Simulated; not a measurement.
Values are calculated unless marked as measured or tabulated.
Task: These are the eigenvalues of the occupied orbitals of an atom or ion with whole-number occupations (eV). Level of theory: Dirac Kohn-Sham, BLYP, spin-unpolarised, spherical densities, finite nucleus; Fermi nuclear charge, rms radius of each element as measured or else 0.836 A^(1/3) + 0.57 fm (a radial shooting solver on a logarithmic mesh with Libxc functionals).

1s1/2: -149510.0
2s1/2: -29109.38
2p1/2: -28224.56
2p3/2: -21737.13
3s1/2: -7600.362
3p1/2: -7183.221
3p3/2: -5648.696
3d3/2: -4992.637
3d5/2: -4702.535
4s1/2: -2066.604
4p1/2: -1870.175
4p3/2: -1449.909
4d3/2: -1140.418
4d5/2: -1066.712
4f5/2: -658.8236
4f7/2: -638.1057
5s1/2: -500.9058
5p1/2: -418.4362
5p3/2: -307.5489
5d3/2: -186.9311
5d5/2: -170.6304
6s1/2: -93.2606
6p1/2: -68.1199
6p3/2: -50.4874
5f5/2: -37.4542
5f7/2: -34.9907

Which element is it, and in what charge state? The configuration may be excited. Open shells, if any, fill j = l - 1/2 first.

Result: Z = 102, nobelium, charge +3: No3+ in [Rn] 5f13. The list shows which subshells hold electrons but not how many an open one holds; the 1s level, -5494.4 hartree, gives Z - s = 104.8 by -(Z - s)^2/2, which with screening and relativity narrows Z to a few neighbours, and the depths of the outer levels then fix element, charge and occupations together.

Run time: the calculation behind this took 0.17 s on one thread (processor not recorded).
